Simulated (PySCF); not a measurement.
Ranking problems on computed properties.

All species are isolated and taken at one optimised geometry, non-relativistic unless stated. Electronic properties by PySCF.

The conformers computed, where there is a choice (atom-mapped SMILES and torsion angles):
- `[CH3:1]/[CH:2]=[C:3](/[C:4]#[N:5])[O:6][SiH2:7][CH3:8]`: C2–C3–O6–Si7 180°, C3–O6–Si7–C8 180°
- `[CH3:1][c:2]1[cH:3][cH:4][o:5][c:6]1[NH:7][SiH3:8]`: O5–C6–N7–Si8 1°
- `[CH3:1][C@@H:2]1[CH:3]=[C:4]([C:5]([NH2:6])=[O:7])[SiH2:8]1`: C3–C4–C5–N6 11°, H–N6–C5–C4 180°, H–N6–C5–C4 0°
- `[NH2:1][C:2](=[O:3])[C:4]1=[CH:5][C@@H:6]([SiH3:7])[CH2:8]1`: N1–C2–C4–C5 180°, H–N1–C2–O3 1°, H–N1–C2–O3 179°
- `[CH2:1]=[C:2]1[SiH2:3][C@@H:4]1[NH:5][C:6]([CH3:7])=[O:8]`: Si3–C4–N5–C6 128°, C4–N5–C6–C7 180°
- `[CH:1]#[C:2][CH2:3][NH:4][C:5](=[O:6])[CH2:7][SiH3:8]`: C2–C3–N4–C5 -120°, C3–N4–C5–O6 -4°, N4–C5–C7–Si8 87°
- `[CH2:1]=[N:2][Si@H:3]1[CH2:4][C@H:5]([CH:6]=[O:7])[CH2:8]1`: C1–N2–Si3–C4 139°, C4–C5–C6–O7 -21°
- `[CH:1]#[C:2][C@@H:3]([CH3:4])[NH:5][C:6](=[O:7])[SiH3:8]`: C2–C3–N5–C6 125°, C3–N5–C6–O7 0°

The conformers of `O=C1CC=C([SiH3])CN1` aren't listed.

(1) Rank by dipole moment, highest first (CAM-B3LYP/def2-SVPD at GFN2-xTB geometries).
A. `C[C@@H]1C=C(C(N)=O)[SiH2]1`
B. `Cc1ccoc1N[SiH3]`
C. `C/C=C(/C#N)O[SiH2]C`
D. `NC(=O)C1=C[C@@H]([SiH3])C1`

(2) Rank by HOMO–LUMO gap, highest first (CAM-B3LYP/def2-SVPD at GFN2-xTB geometries).
A. `Cc1ccoc1N[SiH3]`
B. `C=C1[SiH2][C@@H]1NC(C)=O`
C. `O=C1CC=C([SiH3])CN1`
D. `C/C=C(/C#N)O[SiH2]C`
E. `NC(=O)C1[SiH2][C@@H](C=1)C`

(3) Rank by HOMO energy, lowest first (CAM-B3LYP/def2-SVPD at GFN2-xTB geometries).
A. `Cc1ccoc1N[SiH3]`
B. `C=C1[SiH2][C@@H]1NC(C)=O`
C. `C[C@@H]1C=C(C(N)=O)[SiH2]1`
D. `C/C=C(/C#N)O[SiH2]C`

(4) By how much do the two ends of that ranking differ?

(5) Rank by smallest rotational constant, highest first (GFN2-xTB).
A. `C#CCNC(=O)C[SiH3]`
B. `C[C@@H]1C=C(C(N)=O)[SiH2]1`
C. `C#C[C@@H](C)NC(=O)[SiH3]`
D. `O=C[C@H]1C[Si@@H](C1)N=C`

(6) Give the two extremes of that set in cm⁻¹.

(7) Rank by static isotropic polarisability, highest first (CAM-B3LYP/def2-SVPD at GFN2-xTB geometries).
A. `C/C=C(/C#N)O[SiH2]C`
B. `CC(N[C@@H]1C([SiH2]1)=C)=O`
C. `C1[C@H]([SiH3])C=C1C(N)=O`
D. `N1CC([SiH3])=CCC1=O`

(8) By how much do the two ends of that ranking differ?

(9) Rank by electronic spatial extent ⟨r²⟩ about the centre of nuclear charge, lowest first (CAM-B3LYP/def2-SVPD at GFN2-xTB geometries).
A. `C=C1[SiH2][C@@H]1NC(C)=O`
B. `NC(=O)C1=C[C@@H]([SiH3])C1`
C. `Cc1ccoc1N[SiH3]`
D. `C[C@@H]1C=C(C(N)=O)[SiH2]1`

Results:

(1) A (4.17 D), D (4.01 D), C (3.80 D), B (1.30 D).

(2) C (9.09 eV), E (8.73 eV), D (8.50 eV), B (8.05 eV), A (7.53 eV).

(3) C (-8.87 eV), D (-8.46 eV), B (-7.80 eV), A (-6.55 eV).

(4) By 2.32 eV, between `Cc1ccoc1N[SiH3]` and `C[C@@H]1C=C(C(N)=O)[SiH2]1`.

(5) D (0.939 GHz), B (0.879 GHz), C (0.787 GHz), A (0.686 GHz).

(6) `C#CCNC(=O)C[SiH3]`: 0.0229 cm⁻¹; `C=N[Si@H]1C[C@H](C=O)C1`: 0.0313 cm⁻¹.

(7) B (102.2 au), C (96.7 au), A (95.1 au), D (93.5 au).

(8) By 8.7 au, between `C=C1[SiH2][C@@H]1NC(C)=O` and `O=C1CC=C([SiH3])CN1`.

(9) C (1290 bohr²), D (1338 bohr²), A (1455 bohr²), B (1486 bohr²).

Wall time of the runs with 17 atoms in the input: TDDFT B3LYP/def2-SVPD (3 runs), 52 s to 1.9 min each; TDDFT CAM-B3LYP/def2-SVPD (6 runs), 75 s to 2 min each. They ran on one thread of Arm Neoverse N1 or Arm Neoverse V1. The times give a sense of scale, and aren't a controlled comparison. The hosts were shared with other jobs.
